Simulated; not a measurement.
The numbers below are computed, except where a source is named.
Species: the platinum ion Pt2+. Configuration: [Kr] 4d10 4f14 5s2 5p5.5 5d8 6d0.5 (fractional occupations, a model configuration).

Code: a radial shooting solver on a logarithmic mesh with Libxc functionals. Model: Dirac Kohn-Sham, PBEsol, spin-unpolarised, spherical densities, finite nucleus; open shells fill j = l - 1/2 first; Fermi nuclear charge, rms radius 5.427 fm.

Energy parts (hartree):
total: -18435.4449
kinetic: 21077.3951
electron-nucleus: -46276.8227
Hartree: 7115.0323
exchange-correlation: -351.0495

Orbitals (lengths in bohr, moments of r in powers of bohr):
| orbital | occ. | eigenvalue (hartree) | <r> | <r^4> |
|---|---|---|---|---|
| 1s1/2 | 2 | -2876.408 | 0.01716 | 4.528e-07 |
| 2s1/2 | 2 | -505.7592 | 0.07172 | 0.00006628 |
| 2p1/2 | 2 | -484.9714 | 0.05907 | 0.00003947 |
| 2p3/2 | 4 | -421.4714 | 0.06750 | 0.00006036 |
| 3s1/2 | 2 | -119.5159 | 0.1866 | 0.002418 |
| 3p1/2 | 2 | -110.1444 | 0.1768 | 0.002112 |
| 3p3/2 | 4 | -96.18753 | 0.1923 | 0.002890 |
| 3d3/2 | 4 | -80.51067 | 0.1676 | 0.001925 |
| 3d5/2 | 6 | -77.50113 | 0.1724 | 0.002116 |
| 4s1/2 | 2 | -26.41982 | 0.4151 | 0.05489 |
| 4p1/2 | 2 | -22.43846 | 0.4179 | 0.05884 |
| 4p3/2 | 4 | -19.11097 | 0.4519 | 0.08002 |
| 4d3/2 | 4 | -12.57303 | 0.4618 | 0.09706 |
| 4d5/2 | 6 | -11.95406 | 0.4730 | 0.1066 |
| 4f5/2 | 6 | -3.59876 | 0.5119 | 0.2127 |
| 4f7/2 | 8 | -3.47163 | 0.5192 | 0.2258 |
| 5s1/2 | 2 | -4.67287 | 0.9500 | 1.491 |
| 5p1/2 | 2 | -3.39433 | 1.028 | 2.138 |
| 5p3/2 | 3.5 | -2.83444 | 1.124 | 3.072 |
| 5d3/2 | 4 | -1.12242 | 1.487 | 11.38 |
| 5d5/2 | 4 | -1.06371 | 1.536 | 13.02 |
| 6s1/2 | 0 | -0.89638 | 2.418 | 63.83 |
| 6p1/2 | 0 | -0.63338 | 2.886 | 134.5 |
| 6p3/2 | 0 | -0.57195 | 3.154 | 189.4 |
| 6d3/2 | 0.5 | -0.30535 | 4.867 | 1035 |
| 6d5/2 | 0 | -0.30044 | 4.954 | 1104 |

The highest occupied level is 6d3/2 at -8.309 eV. The configuration is held as typed, so some empty levels lie below it. The density falls to 0.001 e/bohr^3 at r = 3.83 bohr. Summed over all electrons, <r^2> = 53.45 bohr^2, which gives a Langevin (diamagnetic) susceptibility term of -42.3 x 10^-6 cm^3/mol. The electron density at the nucleus is 1.972e+06 e/bohr^3.

Time and hardware: the calculation behind this took 0.17 s on one thread of Arm Neoverse V2. The host was shared, so the time is rough.
